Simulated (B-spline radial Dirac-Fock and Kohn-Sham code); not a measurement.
Ionisation energies of einsteinium ions, computed and tabulated

Method: multi-electron Dirac-Fock with separately optimised hole states, Breit and Lamb-shift corrections added in first order. Computed with a radial finite-basis atomic code. Each value is the difference of the configuration-average energies of two neighbouring ions in their tabulated ground configurations. Electron correlation is not included. NIST's values refer to the lowest levels; many for high charge states are themselves semi-empirical or theoretical. Where a p, d or f shell is open in either ion the computed value averages over both j values and all terms, while the table refers to the lowest levels; that difference holds spin-orbit splitting (largest in heavy or highly charged ions), term energies where several electrons share open shells, and correlation, and it can reach 10 % or more.

```
  ion   configuration  computed (eV)   NIST (eV)         kind  NIST − computed (eV)
Es⁴¹⁺  [Kr] 4d10 4f12         1981.7   1870 ± 90  theoretical               -111.72
Es⁴²⁺  [Kr] 4d10 4f11         2057.5  1950 ± 100  theoretical               -107.49
Es⁴³⁺  [Kr] 4d10 4f10         2134.3  2040 ± 100  theoretical                -94.31
Es⁴⁴⁺   [Kr] 4d10 4f9         2212.2  2130 ± 110  theoretical                -82.18
Es⁴⁵⁺   [Kr] 4d10 4f8         2291.1  2220 ± 110  theoretical                -71.08
Es⁴⁶⁺   [Kr] 4d10 4f7         2371.0  2300 ± 120  theoretical                -71.01
Es⁴⁷⁺   [Kr] 4d10 4f6         2452.0  2410 ± 120  theoretical                -41.98
Es⁴⁸⁺   [Kr] 4d10 4f5         2534.0  2490 ± 120  theoretical                -43.96
Es⁴⁹⁺   [Kr] 4d10 4f4         2617.0  2580 ± 120  theoretical                -36.97
Es⁵⁰⁺   [Kr] 4d10 4f3         2701.0  2680 ± 140  theoretical                -20.99
Es⁵¹⁺   [Kr] 4d10 4f2         2786.0  2760 ± 140  theoretical                -26.03
Es⁵²⁺   [Kr] 4d10 4f1         2872.1  2850 ± 140  theoretical                -22.08
Es⁵³⁺       [Kr] 4d10         3326.0    3294 ± 5  theoretical                -31.96
Es⁵⁴⁺        [Kr] 4d9         3405.8    3370 ± 5  theoretical                -35.81
Es⁵⁵⁺        [Kr] 4d8         3486.3    3449 ± 5  theoretical                -37.28
```

Q: Where in this range is the largest relative jump, and why?

A: From Es⁵²⁺ (2872.1 eV) to Es⁵³⁺ (3326.0 eV), a factor of 1.16. The configuration goes from [Kr] 4d10 4f1 to [Kr] 4d10, so the next electron comes out of a deeper subshell.
